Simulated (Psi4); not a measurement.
Here is a job for Psi4.
```
memory 2 GB

molecule {
-1 1
  C    -1.05528800   -0.06733800    0.00000000
  O    -0.83509800   -1.26168100    0.00000000
  O    -0.12407900    0.90336900    0.00000000
  H    -2.05243900    0.39112600    0.00000000
  C     1.23282000    0.41381500    0.00000000
  H     1.41704200   -0.18964400    0.88939700
  H     1.41704200   -0.18964400   -0.88939700
}

set basis sto-3g

energy('wb97x')
print_variables()
```

What does this run give for the total energy, nuclear repulsion energy, number of basis functions?


| Quantity | Result |
|---|---|
| total energy | -225.1406 Eh |
| nuclear repulsion energy | 114.0817 Eh |
| number of basis functions | 23 |

A gas-phase anion may not be bound at this level; its values then depend on the basis.
